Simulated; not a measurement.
Problem. Ionisation ladder of thorium, from Th XLV to Th LXVI. Each ion is in the ground configuration listed by NIST, and IE = E(next ion) - E(this ion). All-electron calculation, Dirac Kohn-Sham, PBE, spin-unpolarised, spherical densities, point nucleus; open shells are shared between the two j in proportion to 2j + 1. Program: a radial shooting solver on a logarithmic mesh with Libxc functionals.

species        configuration  IE, Delta-SCF (eV)  <r> HOMO (bohr)
Th XLV             [Kr] 4d10              2411.0            0.332
Th XLVI             [Kr] 4d9              2480.5            0.330
Th XLVII            [Kr] 4d8              2550.7            0.328
Th XLVIII           [Kr] 4d7              2621.3            0.326
Th XLIX             [Kr] 4d6              2692.6            0.324
Th L                [Kr] 4d5              2764.4            0.322
Th LI               [Kr] 4d4              2836.8            0.320
Th LII              [Kr] 4d3              2909.7            0.318
Th LIII             [Kr] 4d2              2983.1            0.317
Th LIV              [Kr] 4d1              3057.0            0.315
Th LV                   [Kr]              3472.9            0.320
Th LVI     [Ar] 3d10 4s2 4p5                   ?            0.319
Th LVII    [Ar] 3d10 4s2 4p4              3621.3            0.317
Th LVIII   [Ar] 3d10 4s2 4p3                   ?            0.316
Th LIX     [Ar] 3d10 4s2 4p2                   ?            0.314
Th LX      [Ar] 3d10 4s2 4p1              3845.1            0.313
Th LXI         [Ar] 3d10 4s2              4254.3            0.294
Th LXII        [Ar] 3d10 4s1                   ?            0.293
Th LXIII           [Ar] 3d10              7046.0            0.139
Th LXIV             [Ar] 3d9              7214.4            0.138
Th LXV              [Ar] 3d8              7384.3            0.138
Th LXVI             [Ar] 3d7              7555.6            0.137

Estimate the withheld Delta-SCF values.

Solution. Th LVI: 3547.0 eV (NIST 3445); Th LVIII: 3695.8 eV (NIST 3593); Th LIX: 3770.4 eV (NIST 3943); Th LXII: 4332.4 eV (NIST 4313).

Beside tabulated values, note that spin-unpolarised runs miss the spin-polarisation part of the exchange energy of open shells.

Time and hardware: 23 timed runs behind this took 0.07 to 0.11 s of wall time each (median 0.09 s), on one thread (processor not recorded).
